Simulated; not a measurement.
Reactions of `CC([SiH3])BCl`.

Calculated with an electronic-structure code (gas phase, PBE0-D4/def2-TZVP geometries, no zero-point term in ΔE). CBS: MP2 limit from def2 TZ/QZ plus the TZ coupled-cluster correction, frozen cores. This one scheme is used for every species. Functionals use def2-TZVPP. For Se outer-core shells are correlated without core-valence functions, which leaves a few kJ/mol of doubt a bond. Scalar relativity is left out up to krypton. Each species was taken in one conformer, which may not be the lowest.

| reaction | PBE0-D4 (kJ/mol) | MP2/CBS(def2) (kJ/mol) |
| --- | --- | --- |
| `CC([SiH3])BCl` + CH₃SH → `CSBCl` + `CC[SiH3]` | -71 | -70 |
| `CC([SiH3])BCl` + `CC(=O)O` → `CC(=O)OBCl` + `CC[SiH3]` | -76 | -78 |
| `CC([SiH3])BCl` + `C[SeH]` → `C[Se]BCl` + `CC[SiH3]` | -62 | -65 |
| `CC([SiH3])BCl` + H₂O → `CC(O)[SiH3]` + `BCl` | 122 | 134 |

Give the CCSD(T)/CBS values in the same order. (An estimate is asked.)

The calculation gave: -68, -82, -62, 123 kJ/mol.

Largest T1 diagnostic: 0.015, for `CC(=O)O`.

Wall times of runs on species here: PBE0-D4/def2-TZVP vibrational analysis (10 runs), 0.8 s to 2.2 min each. They ran on 2 to 4 threads of various Arm Neoverse and Intel Xeon processors (where recorded). Some shared hosts; development build.
